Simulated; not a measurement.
Reactions of `[CH3][Al]([SiH3])[O][SiH3]`.

Computed with an electronic-structure code on PBE0-D4/def2-TZVP structures; ΔE is electronic, products minus reactants. CBS: MP2 limit from def2 TZ/QZ plus the TZ coupled-cluster correction, frozen cores. This one scheme is used for every species. DFT in def2-TZVPP. One conformer a species, not always the lowest.

| reaction | CCSD(T)/CBS(def2) (kJ/mol) |
| --- | --- |
| `[CH3][Al]([SiH3])[O][SiH3]` + `OC(O)O` → `OC(O)O[SiH3]` + `[CH3][Al]([OH])[SiH3]` | 23 |
| `[CH3][Al]([SiH3])[O][SiH3]` + `N[SiH](F)F` → `[CH3][AlH][O][SiH3]` + `N[Si](F)(F)[SiH3]` | ? |
| `[CH3][Al]([SiH3])[O][SiH3]` + `C=CCF` → `C=[CH][Al]([CH3])[SiH3]` + `FCO[SiH3]` | 187 |
| `[CH3][Al]([SiH3])[O][SiH3]` + `[NH2][AlH2]` → `[AlH2][NH][SiH3]` + `[CH3][Al]([OH])[SiH3]` | 56 |

(1) Fill in the missing values. (Estimate.)

Largest T1 diagnostic: 0.013, for `[CH3][Al]([OH])[SiH3]`.

## Answers

(1) The calculation gave: `[CH3][Al]([SiH3])[O][SiH3]` + `N[SiH](F)F` → `[CH3][AlH][O][SiH3]` + `N[Si](F)(F)[SiH3]`: +19.8 kJ/mol.

Wall times of runs on species here: PBE0-D4/def2-TZVP vibrational analysis (10 runs), 46 s to 3.6 min each. They ran on 2 to 4 threads of various AMD EPYC, Arm Neoverse and Intel Xeon processors (where recorded). Some shared hosts; development build.
